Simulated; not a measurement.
Valence configurations of Pu II (all share [Rn]). Calculated with a radial shooting solver on a logarithmic mesh with Libxc functionals: scalar-relativistic Kohn-Sham, r2SCAN, spin-polarised, spherical densities, finite nucleus; open shells are filled with parallel spins first (spin-orbit coupling, left out, can overturn this in heavy ions); meta-GGA in the generalised Kohn-Sham scheme; Fermi nuclear charge, rms radius 5.8948 fm. Energies are relative to 5f6 7s1; eigenvalues in eV for spin up.

| valence | E (eV) | moment (Bohr magnetons) | e(5f) | e(6d) | e(7p) | e(7s) |
|---|---|---|---|---|---|---|
| 5f6 7s1 | 0.000 | 7 | -9.213 | - | - | -9.418 |
| 5f7 | 1.229 | 7 | -5.189 | - | - | - |
| 5f5.5 7s1.5 | 1.281 | 6 | -11.629 | - | - | -9.984 |
| 5f6 6d1 | 2.085 | 7 | -8.067 | -6.398 | - | - |
| 5f5 7s2 | 3.050 | 5 | -14.112 | - | - | -10.455 |
| 5f5 6d1 7s1 | 3.081 | 7 | -12.557 | -8.507 | - | -10.290 |
| 5f6 7p1 | 3.959 | 7 | -10.637 | - | -6.099 | - |
| 5f5 7s1 7p1 | 6.132 | 7 | -15.338 | - | -7.018 | -11.735 |
| 5f5 6d1 7p1 | 7.549 | 7 | -13.993 | -9.437 | -6.460 | - |
| 5f4 7s1 7p2 | 16.989 | 7 | -21.792 | - | -8.426 | -13.840 |

NIST lists [Rn] 5f6 7s1 as the ground configuration; this level of theory agrees among the configurations tried. The energies are those of spherical high-spin densities, not of single terms.

Timing: 10 timed runs behind this took 0.28 to 0.33 s of wall time each (median 0.3 s), on one thread of Arm Neoverse V2. The hosts were shared, so the times are rough.
